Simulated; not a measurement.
Results at the PBE0-D4/def2-TZVP geometry: LUMO energy (ωB97M-V/def2-TZVPP) 0.47 eV; HOMO–LUMO gap (ωB97M-V/def2-TZVPP) 8.63 eV; HOMO–LUMO gap (PBE/def2-TZVPP) 2.85 eV.

Each molecule was computed in one conformer, which needn't be the lowest.

Which molecule gave them?
A. `C=N[SiH](F)CCl`
B. `C=[C](N)[GaH][CH3]`
C. `C[CH]1C[NH][GaH]1`
D. `CN=C(O)C=N`

B. The others give `CN=C(O)C=N`: 0.42, 10.18, 3.11; `C=N[SiH](F)CCl`: 0.79, 10.78, 3.67; `C[CH]1C[NH][GaH]1`: 1.05, 9.72, 3.85.

Wall-clock times of runs on species here: PBE0-D4/def2-TZVP relaxation (4 runs), 13 to 44 s each. They ran on 2 to 4 threads of various AMD EPYC and Arm Neoverse processors, plus one NVIDIA H100 GPU for 2 of the runs. Shared hosts and GPUs; development build.
